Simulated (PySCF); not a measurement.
The vertical singlet excitations below were computed for one of the candidates. Computed with TDDFT CAM-B3LYP/def2-SVPD, vertical, gas phase, core orbitals frozen in the response (PySCF). Geometries: PBE0-D3(BJ)/def2-SVP, one conformer each.

| state | λ (nm) | f |
| --- | --- | --- |
| S1 | 270.7 | 0.0001 |
| S2 | 257.4 | 0.0060 |
| S3 | 254.9 | 0.0003 |
| S4 | 189.8 | 0.0044 |
| S5 | 182.9 | 0.0000 |
| S6 | 174.9 | 0.0001 |

Task: Which structure fits?
A. `C=C/C=C/C`
B. `C#CC#CC[SiH3]`
C. `FC1=CC=C[SiH2]1`
D. `C=CP(C)C#CC`

Result: B. Its S1 lies at 4.58 eV; the nearest of the others has S1 at 4.29 eV. S1 is HOMO→LUMO+1 (84%), HOMO-1→LUMO (12%). Löwdin shares by element: HOMO carbon 83% or more (atoms not listed hold the other 17%); LUMO (one of a set within 0.03 eV) carbon 71% or more (atoms not listed hold the other 29%). At the same level the other candidates give, for their lowest levels:
- `FC1=CC=C[SiH2]1`: 289 nm (f 0.054); 214 nm (f 0.000); 201 nm (f 0.008); 194 nm (f 0.000); 188 nm (f 0.005); HOMO -7.99, LUMO -0.53 eV
- `C=C/C=C/C`: 214 nm (f 0.832); 190 nm (f 0.002); 186 nm (f 0.001); 179 nm (f 0.015); 172 nm (f 0.001); T1 3.14 eV; HOMO -7.69, LUMO 0.43 eV
- `C=CP(C)C#CC`: 239 nm (f 0.015); 223 nm (f 0.125); 212 nm (f 0.087); 198 nm (f 0.009); 194 nm (f 0.021); T1 4.02 eV; HOMO -7.47, LUMO 0.93 eV
Triplets come from the Tamm–Dancoff approximation.

Time and hardware: 4 timed runs behind this (TDDFT CAM-B3LYP/def2-SVPD; inputs of 11 to 16 atoms) needed 42 s to 2.4 min of wall time each, on one thread of Arm Neoverse N1 (where recorded). Some hosts were shared with other jobs.
